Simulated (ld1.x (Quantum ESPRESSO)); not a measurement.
**Ac (Z = 89) PAW: all-electron and pseudo phase curves**

Ac (Z = 89), PAW, made with ld1.x (Quantum ESPRESSO) 7.5 (PBE, scalar-relativistic). Core [Xe] 4f14, reference 5d10 5f0 6s2 6p6 6d1 7s1.5 7p0 (charge +0.5). Waves: 6s (bound): rcut 2.00, rcutus 2.30 bohr; 7s (bound): rcut 2.00, rcutus 2.30 bohr; 6p (bound): rcut 2.95, rcutus 3.20 bohr; 7p (bound, empty): rcut 2.95, rcutus 3.20 bohr; 5d (bound): rcut 1.25, rcutus 1.45 bohr; 6d (bound): rcut 1.25, rcutus 1.45 bohr; 5f (bound, empty): rcut 1.75, rcutus 2.35 bohr; 5f channel at 0.2 Ry: rcut 1.75, rcutus 2.35 bohr. Local part: all-electron potential smoothed inside 1.60 bohr (lloc = -1). Core correction: a·sin(br)/r model core, default radius (core density twice the valence density). Augmentation charge: PSQ, inside the norm-conserving radii.

The phase is arctan(r·u′/u) with u = r·R(r), unwrapped; energies in Ry, scanned from -8 to 5 Ry. A pole is an energy at which the radial function vanishes at the test radius. The pseudo phase is shifted by a multiple of π to meet the all-electron one at the reference energy, and phase errors are pseudo minus all-electron; the curves can meet again beyond the range given. Levels narrower than the energy grid can be missing from the lists of poles. Where the grid stepped over a known ghost or core level, its pole and its step of π were put in at the level’s energy.

| channel | radius (bohr) | reference energy (Ry) | poles, all-electron | poles, pseudo | unbroken range about the reference energy with phases within 0.05 rad | phase error 1 Ry above the reference energy (rad) |
| --- | --- | --- | --- | --- | --- | --- |
| s | 3.51 | -0.46 | -3.16, 1.32 | -7.02, -3.16, 1.31 | -7.0 to 3.1 | -0.001 |
| p | 3.51 | -0.23 | -1.55, 2.64 | -1.54 | -0.3 to -0.2 | +1.791 |
| d | 3.51 | -0.35 | 0.33, 4.72 | 0.33, 4.66 | the whole range | -0.000 |
| f | 3.51 | -0.19 | -0.06, 2.83 | -0.06, 2.83 | below 4.6 | -0.000 |

Note: ghost state, extra bound levels that the all-electron valence spectrum of the same l lacks: s at -95.6 eV (p not tested). A true bound ghost makes a file unfit for plane-wave use. Its overlap operator is not positive definite in a basis up to 400 Ry (lowest eigenvalue p -0.28), so the file is unfit for use: the generalised eigenproblem breaks down once the basis is large enough, and its test numbers describe a broken file.

Phases in the d channel:

| E (Ry) | all-electron | pseudo |
| --- | --- | --- |
| -8.00 | 1.467 | 1.467 |
| -7.76 | 1.465 | 1.465 |
| -7.52 | 1.464 | 1.464 |
| -7.28 | 1.462 | 1.462 |
| -7.04 | 1.460 | 1.460 |
| -6.80 | 1.458 | 1.458 |
| -6.56 | 1.455 | 1.455 |
| -6.32 | 1.453 | 1.453 |
| -6.08 | 1.454 | 1.454 |
| -5.84 | 1.448 | 1.448 |
| -5.60 | 1.445 | 1.445 |
| -5.36 | 1.442 | 1.442 |
| -5.12 | 1.439 | 1.439 |
| -4.88 | 1.435 | 1.435 |
| -4.64 | 1.431 | 1.431 |
| -4.40 | 1.427 | 1.427 |
| -4.16 | 1.422 | 1.422 |
| -3.92 | 1.417 | 1.417 |
| -3.68 | 1.411 | 1.411 |
| -3.44 | 1.405 | 1.405 |
| -3.20 | 1.397 | 1.397 |
| -2.96 | 1.389 | 1.389 |
| -2.72 | 1.379 | 1.379 |
| -2.48 | 1.367 | 1.367 |
| -2.24 | 1.353 | 1.353 |
| -2.00 | 1.335 | 1.335 |
| -1.76 | 1.311 | 1.311 |
| -1.52 | 1.279 | 1.279 |
| -1.28 | 1.230 | 1.230 |
| -1.04 | 1.148 | 1.148 |
| -0.80 | 0.976 | 0.975 |
| -0.56 | 0.436 | 0.436 |
| -0.32 | -0.825 | -0.826 |
| -0.08 | -1.331 | -1.331 |
| 0.16 | -1.503 | -1.503 |
| 0.40 | -1.593 | -1.593 |
| 0.64 | -1.655 | -1.656 |
| 0.88 | -1.710 | -1.711 |
| 1.12 | -1.768 | -1.769 |
| 1.36 | -1.840 | -1.841 |
| 1.60 | -1.948 | -1.950 |
| 1.84 | -2.143 | -2.150 |
| 2.08 | -2.599 | -2.619 |
| 2.32 | -3.499 | -3.531 |
| 2.56 | -4.103 | -4.119 |
| 2.80 | -4.349 | -4.358 |
| 3.04 | -4.470 | -4.476 |
| 3.28 | -4.542 | -4.546 |
| 3.52 | -4.590 | -4.594 |
| 3.76 | -4.625 | -4.629 |
| 4.00 | -4.652 | -4.656 |
| 4.24 | -4.675 | -4.679 |
| 4.48 | -4.695 | -4.699 |
| 4.72 | -4.712 | -4.717 |
| 4.96 | -4.729 | -4.734 |

Run time: the calculation behind this took 3 s of wall time on one thread (processor not recorded).
